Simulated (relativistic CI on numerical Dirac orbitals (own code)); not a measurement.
Radial Dirac CI calculation of Mn4+.

Command:

```sh
python run_levels.py task.json out
```

Input:

```
atom Mn  Z=25  charge=4  electrons=21
nucleus A=55  rms_radius_fm=3.7057
hamiltonian dirac-coulomb  breit=on  qed=on  c_scale=2
orbitals kli  potential=per-configuration
slater_scale 1
correlation none
mixing on
grid step=0.0125 r_max=20.6
scf mixing=0.4 start=green max_iterations=150 tolerance=1e-10 node_fill=0.05
configurations
  [Ar] 3d3
end
```

Output:

```
SCF 1: [Ar] 3d3
 iter      energy (Ha)   residual   last orbital (Ha)
    1     -1138.492282   1.98e+00     -5.12924
    2     -1146.201570   8.49e-01     -3.46849
    3     -1147.794868   6.23e-02     -2.57450
    4     -1147.821204   5.01e-02     -2.67818
    5     -1147.825751   9.27e-03     -2.64571
    6     -1147.825805   3.46e-04     -2.62913
    7     -1147.825813   7.77e-05     -2.62904
    8     -1147.825818   1.80e-06     -2.62915
    9     -1147.825818   2.55e-06     -2.62915
   10     -1147.825818   3.42e-08     -2.62915
   11     -1147.825818   2.43e-09     -2.62915
   12     -1147.825818   1.25e-11     -2.62915
orbital energies (Ha): 2s -29.6970  2p1/2 -25.8329  2p3/2 -25.7385  3s -5.5881  3p1/2 -4.4623  3p3/2 -4.4502  3d3/2 -2.6306  3d5/2 -2.6291
configuration averages (Ha): Dirac-Coulomb, Breit, QED
  3d3                          -1147.825818    0.101707    0.238152
levels: no., configuration, term, J, E (cm-1), weight
   1 3d3                    4F   3/2              0.0  1.00
   2 3d3                    4F   5/2             84.3  1.00
   3 3d3                    4F   7/2            200.1  1.00
   4 3d3                    4F   9/2            345.8  1.00
   5 3d3                    4P   1/2          20000.6  1.00
   6 3d3                    4P   3/2          20052.9  1.00
   7 3d3                    4P   5/2          20148.1  1.00
   8 3d3                    2G   7/2          20382.8  1.00
   9 3d3                    2G   9/2          20515.5  1.00
  10 3d3                    2H   9/2          27024.1  1.00
  11 3d3                    2P   1/2          27036.4  1.00
  12 3d3                    2P   3/2          27124.3  0.99
  13 3d3                    2H   11/2         27126.3  1.00
  14 3d3                    2D   3/2          29416.6  0.99
lowest total energy -1147.602307 Ha
end: converged
```

Against the reference input this run has: SCF tolerance 1e-10, speed of light × 2. The reference run ends at -1153.066571 Ha with Breit and QED terms. With a changed speed of light or nuclear radius the levels are not those of the real ion, and the QED model is not rescaled.

With so few configurations and no correlation, terms lie too far apart (by 10 to 50 % or more near neutrality), their order can be wrong, and levels of other configurations are missing.
